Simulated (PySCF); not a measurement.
Geometry (Å), X unknown:
```tsv
atom	x	y	z
X1	0.79	1.15	0.53
H2	0.69	1.09	2.24
H3	2.36	1.04	-0.13
C4	-0.34	2.78	-0.29
H5	0.08	3.74	0.05
H6	-1.38	2.71	0.04
H7	-0.30	2.74	-1.38
O8	-0.37	-0.38	-0.27
C9	0.15	-1.51	0.14
C10	-0.56	-2.75	-0.34
O11	1.14	-1.53	0.85
H12	-0.05	-3.64	0.02
H13	-0.61	-2.74	-1.44
H14	-1.60	-2.73	0.02
```

Total charge 0, multiplicity 1, PBE0-D3(BJ)/def2-SVP geometry.

GIAO shieldings of the other atoms, PBE0, x2c-TZVPall-2c with free s on X and pcSseg-1 elsewhere, two-component X2C with screened spin–orbit coupling, gas phase (PySCF).

| atoms | spin-free (ppm) | with spin–orbit (ppm) |
| --- | --- | --- |
| O8 | 73.9 | 78.5 |
| O11 | -112.3 | -111.4 |
| C4 | 190.7 | 190.0 |
| C9 | 1.8 | 2.7 |
| C10 | 163.5 | 164.0 |
| H2/H3 | 25.59 | 23.73 |
| H5/H6/H7 | 30.88 | 30.75 |
| H12/H13/H14 | 29.20 | 29.22 |

The difference holds spin–orbit coupling.

Task: What is X, and roughly what is its own shielding with spin–orbit coupling?

Result: X is tin (Sn); σ = 3499 ppm at X1. The compound is SnH2Me(OAc), C3H8O2Sn.

Of two timed runs behind this (inputs of 14 atoms), the shorter took 50 s of wall time and the longer 2.4 min, on one thread of Arm Neoverse V2. The hosts were shared with other jobs.
